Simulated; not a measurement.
Results of a calculation; reference values are marked as such.
Species: Ac+. Configuration: [Rn] 7s1 7p1 (not the ground configuration).

Code: a radial shooting solver on a logarithmic mesh with Libxc functionals. Model: scalar-relativistic Kohn-Sham, PBEsol, spin-polarised, spherical densities, finite nucleus; open shells are filled with parallel spins first (spin-orbit coupling, left out, can overturn this in heavy ions); Fermi nuclear charge, rms radius 5.6697 fm.

Energy parts (eV):
| part | energy |
|---|---|
| total | -698917.60 |
| kinetic | 810347.35 |
| electron-nucleus | -1758771.23 |
| Hartree | 261425.19 |
| exchange-correlation | -11918.91 |

Orbitals (lengths in bohr, moments of r in powers of bohr; <r^-3> diverges for s and p1/2; r(max) is where P^2 peaks; r(90%) holds 90 % of the orbital's charge):
orbital  occ.  eigenvalue (eV)  r(90%)    r(max)      <r^2>  <r^-3>
1s up       1        -106963.0  0.0265  0.008621  0.0002874       -
1s down     1        -106963.0  0.0265  0.008621  0.0002874       -
2s up       1        -19756.04  0.0939   0.05082   0.004313       -
2s down     1        -19756.03  0.0939   0.05082   0.004313       -
2p up       3        -16604.56  0.0909   0.04303   0.003792   41290
2p down     3        -16604.55  0.0909   0.04303   0.003792   41290
3s up       1        -4932.996   0.228    0.1436    0.02763       -
3s down     1        -4932.988   0.228    0.1436    0.02763       -
3p up       3        -4049.918   0.238    0.1455    0.02927    9883
3p down     3        -4049.910   0.238    0.1455    0.02927    9883
3d up       5        -3241.426   0.223    0.1188    0.02432    1131
3d down     5        -3241.418   0.223    0.1188    0.02432    1131
4s up       1        -1231.554   0.483    0.3205     0.1288       -
4s down     1        -1231.542   0.483    0.3205     0.1288       -
4p up       3        -942.5336   0.524    0.3409     0.1493    2550
4p down     3        -942.5202   0.524    0.3409     0.1493    2550
4d up       5        -637.5003   0.559    0.3446     0.1640   263.8
4d down     5        -637.4854   0.559    0.3446     0.1640   263.8
4f up       7        -309.2449   0.590    0.3019     0.1688   57.69
4f down     7        -309.2295   0.590    0.3019     0.1688   57.69
5s up       1        -270.8235    1.01    0.6739     0.5701       -
5s down     1        -270.7945    1.01    0.6739     0.5700       -
5p up       3        -183.4746    1.15    0.7485     0.7267   572.4
5p down     3        -183.4406    1.15    0.7485     0.7266   572.5
5d up       5         -88.5056    1.40    0.8570      1.050   46.62
5d down     5         -88.4520    1.40    0.8569      1.049   46.64
6s up       1         -48.9135    2.26     1.461      2.837       -
6s down     1         -48.7924    2.26     1.461      2.829       -
6p up       3         -28.2727    2.81     1.742      4.288   91.04
6p down     3         -28.0711    2.79     1.741      4.227   92.07
7s up       1         -10.4270    5.51     3.553      16.81       -
7s down     0          -9.2641    5.35     3.483      15.92       -
7p up       1          -6.5569    6.94     4.485      26.69   12.87

The highest occupied level is 7p up at -6.557 eV. The configuration is held as typed, so some empty levels lie below it. The density falls to 0.001 e/bohr^3 at r = 5.40 bohr. The spin density at the nucleus is 143.1 e/bohr^3 (1s 0.3, 2s 0.2, 3s 0.1, 4s 0.0, 5s 0.0, 6s -1.5, 7s 144.1). The electron density at the nucleus is 5.302e+06 e/bohr^3 (large components only).

The run behind this needed 0.41 s (wall time) on one thread (processor not recorded).
